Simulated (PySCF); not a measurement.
# Two-dimensional NMR puzzle

Compound of formula C7H7F. Correlations simulated from computed shifts and couplings:

HSQC (one-bond C–H):
```
  δH     δC  ¹J(C,H) (Hz)
7.34  135.3           167
7.03  129.2           166
6.97  121.1           167
6.95  117.6           171
2.39   23.3           133
```

COSY cross peaks (|J| ≥ 2 Hz):
```
  δH    δH  abs. J (Hz)  bonds
7.34  7.03          8.4      3
7.34  6.95          9.2      3
6.97  6.95          2.4      4
```

HMBC (two and three bonds, |J| ≥ 2.5 Hz):
```
  δH                                  δC [abs. J in Hz]
7.34                          170.6 [11.5], 145.8 [9.2]
7.03               121.1 [7.4], 117.6 [8.5], 23.3 [5.1]
6.97  170.6 [4.7], 129.2 [6.9], 117.6 [4.4], 23.3 [5.5]
6.95              170.6 [4.4], 129.2 [8.2], 121.1 [4.6]
2.39              145.8 [5.4], 129.2 [5.5], 121.1 [5.5]
```

Carbons without hydrogens: δ 170.6, 145.8.

- NMR shieldings at PBE0/pcSseg-1/GIAO
- J: B3LYP/pcJ-1 (spin–dipole term only in couplings to heteroatoms)
- geometry from PBE0-D3(BJ)/def2-SVP
- program: PySCF 2.14.0 with density-fitted response routines
- a single conformation, rapidly exchanging positions averaged, non-relativistic Hamiltonian, no solvent

References, each an isolated molecule treated in the same way: TMS for ¹H (σ = 31.27 ppm), ¹³C (σ = 184.41 ppm).

Exchangeable hydrogens are left out of these lists, and C,H couplings along chains are those of one rotamer, so weak HMBC peaks may be missing or extra.

Task: Which molecule is this?

Result: 3-fluorotoluene (Cc1cccc(F)c1).

Atoms are numbered as in `[CH3:1][c:2]1[cH:3][cH:4][cH:5][c:6]([F:7])[cH:8]1` (H(Xn): hydrogen on atom n).

δC 170.6 is C6, an aromatic carbon bearing fluorine. δC 145.8 is C2, a substituted aromatic carbon. δC 135.3 is C4, an aromatic CH (δH 7.34). δC 129.2 is C3, an aromatic CH (δH 7.03). δC 121.1 is C8, an aromatic CH (δH 6.97). δC 117.6 is C5, an aromatic CH (δH 6.95). δC 23.3 is C1, a methyl carbon on an aromatic ring (δH 2.39). HMBC from δH 7.34 reaches the proton-free carbons C6, C2. HMBC from δH 6.97 reaches the proton-free carbon C6. HMBC from δH 6.95 reaches the proton-free carbon C6. HMBC from δH 2.39 reaches the proton-free carbon C2. COSY links 7.34–7.03, 7.34–6.95, 6.97–6.95.

This is the structure that produced the data.

Common functionals overestimate the size of one-bond C–F couplings by tens of Hz; these are unscaled. Unscaled 3J(H,H) at this level run about 10 % above measured values. Shifts are as computed. Against solution values, carbons near 30 ppm lie about +2 ppm off and those near 130 ppm about +5 ppm. Of 1211 compounds with measured shifts, 218 miss one by over three times the rms of a fit or turn the order of signals round; such compounds aren't used in these exercises.

Wall time of the runs with 15 atoms in the input: PBE0/pcSseg-1 NMR shielding, 19 s; B3LYP/pcJ-1 indirect spin-spin coupling, 64 s. They ran on one thread (processor not recorded). This isn't a like-for-like benchmark.
